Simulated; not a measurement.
Results at the PBE0-D4/def2-TZVP geometry: HOMO–LUMO gap (PBE0/def2-TZVPP) 5.13 eV; LUMO energy (B3LYP/def2-TZVPP) -1.97 eV; LUMO energy (ωB97M-V/def2-TZVPP) 0.20 eV.

(1) Which molecule gave them?
A. `CC1C=CS1`
B. `NC(O)S[SiH3]`
C. `C=C1[SiH2]C1=C`
D. `[BH2][GeH2][F]`

## Answers

(1) C. The others give `CC1C=CS1`: 6.10, -0.27, 1.97; `[BH2][GeH2][F]`: 5.78, -3.02, -0.82; `NC(O)S[SiH3]`: 7.21, -0.06, 1.89.

B3LYP here is the variant with VWN-RPA as its local correlation; programs differ in this.

Wall-clock time of a run on species here: PBE0-D4/def2-TZVP vibrational analysis, 64 s. It ran on 2 threads of Arm Neoverse V1. Shared host; development build.
